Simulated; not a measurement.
The numbers below are computed, except where a source is named.
Ionisation of the bohrium ion Bh2+, [Rn] 5f14 6d4 7s1, to Bh3+, [Rn] 5f14 6d4, under several functionals. Scalar-relativistic Kohn-Sham, spin-polarised, spherical densities, point nucleus; open shells are filled with parallel spins first (spin-orbit coupling, left out, can overturn this in heavy ions); a radial shooting solver on a logarithmic mesh with Libxc functionals.

\begin{tabular}{lrrrrrr}
functional & E(Bh2+) (hartree) & Exc (hartree) & IE (eV) & -e(HOMO) (eV) & <r> HOMO (bohr) & IE error (eV) \\ \hline
BLYP & -41569.8878 & -627.5178 & 27.853 & 22.397 & 1.966 & +1.153 \\
Wu-Cohen GGA & -41565.8054 & -623.5279 & 28.165 & 22.808 & 1.962 & +1.465 \\
exchange-only B88 & -41564.0379 & -621.6309 & 27.576 & 21.968 & 1.984 & +0.876 \\
revPBE & -41569.1838 & -626.8999 & 28.006 & 22.719 & 1.961 & +1.306 \\
LDA (Slater exchange, Perdew-Wang correlation) & -41548.2618 & -606.3302 & 28.338 & 22.914 & 1.963 & +1.638 \\
\end{tabular}

NIST Atomic Spectra Database: 26.7 eV (semi-empirical). Closest: exchange-only B88. The Delta-SCF values span 0.76 eV, the total energies 21.63 hartree. The highest occupied level is 6d. Open shells are spherical and high-spin; term and fine-structure splittings are not resolved. Spin-orbit splitting is averaged out at the scalar-relativistic level.

Cost: 10 timed runs behind this took 0.29 to 0.33 s of wall time each (median 0.3 s), on one thread (processor not recorded).
